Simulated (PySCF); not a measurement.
The aim was a calculation of H2P, charge +1, singlet, at a GFN2-xTB geometry (a state made from the parent by changing its charge) with MP2/6-31G* (PySCF).

The PySCF input:
```python
from pyscf import gto, scf, mp

mol = gto.M(
    atom='''
P     0.002989   -0.000868    0.113616
H    -0.022211    1.044629   -0.844191
H    -0.022621   -1.031604   -0.860048
''',
    basis='6-31g*',
    charge=1,
    spin=0,
    verbose=4,
)

mf = scf.RHF(mol)
mf.max_cycle = 2
mf.kernel()

pt = mp.MP2(mf)
pt.kernel()
print('E(MP2) = %.10f' % pt.e_tot)
```

What the program printed (banner, timings and long lists left out):

```
[INPUT]  3 H     -0.022621000000  -1.031604000000  -0.860048000000 AA   -0.042747494664  -1.949449029006  -1.625255173980 Bohr   0.0

nuclear repulsion = 11.4494057863627
number of shells = 12
number of NR pGTOs = 59
number of NR cGTOs = 22
basis = 6-31g*
ecp = {}

******** <class 'pyscf.scf.hf.RHF'> ********
method = RHF
initial guess = minao
damping factor = 0
level_shift factor = 0
DIIS = <class 'pyscf.scf.diis.CDIIS'>
diis_start_cycle = 1
diis_space = 8
diis_damp = 0
SCF conv_tol = 1e-09
SCF conv_tol_grad = None
SCF max_cycles = 2
direct_scf = True
direct_scf_tol = 1e-13
Set gradient conv threshold to 3.16228e-05
Initial guess from minao.
init E= -341.543751714971
  HOMO = -0.320022780450047  LUMO = -0.180962967503621  gap/eV = 3.78401
cycle= 1 E= -341.460511977677  delta_E= 0.0832  |g|= 0.307  |ddm|= 1.44
  HOMO = -0.770758197782725  LUMO = -0.37358368301889  gap/eV = 10.80767
cycle= 2 E= -341.504040293013  delta_E= -0.0435  |g|= 0.0479  |ddm|= 0.621
SCF not converged.
SCF energy = -341.504040293013

******** <class 'pyscf.mp.mp2.RMP2'> ********
nocc = 8, nmo = 22
Init E(MP2) = -0.0875324810485707
cycle = 1  E_corr(MP2) = -0.086571734899579  dE = 0.000960746149  norm(t2) = 0.00380479
cycle = 2  E_corr(MP2) = -0.0866030485481924  dE = -3.13136486e-05  norm(t2) = 0.000132601
cycle = 3  E_corr(MP2) = -0.0866024216256394  dE = 6.26922553e-07  norm(t2) = 4.77381e-06
cycle = 4  E_corr(MP2) = -0.086602435263103  dE = -1.36374637e-08  norm(t2) = 2.17504e-07
E(RMP2) = -341.590642728276  E_corr = -0.086602435263103
E(SCS-RMP2) = -341.59807485305  E_corr = -0.0940345600367652
E_corr(same-spin) = -0.0114096487834136
E_corr(oppo-spin) = -0.0751927864796895
E(MP2) = -341.5906427283
```

Find the mistake and give the fix.

max_cycle is too small for the SCF. The run doesn't converge: `SCF not converged.`. Mend: leave the default of 50.
```diff
 mf = scf.RHF(mol)
-mf.max_cycle = 2
 mf.kernel()
```
The mended run converges to -341.59072 Eh.
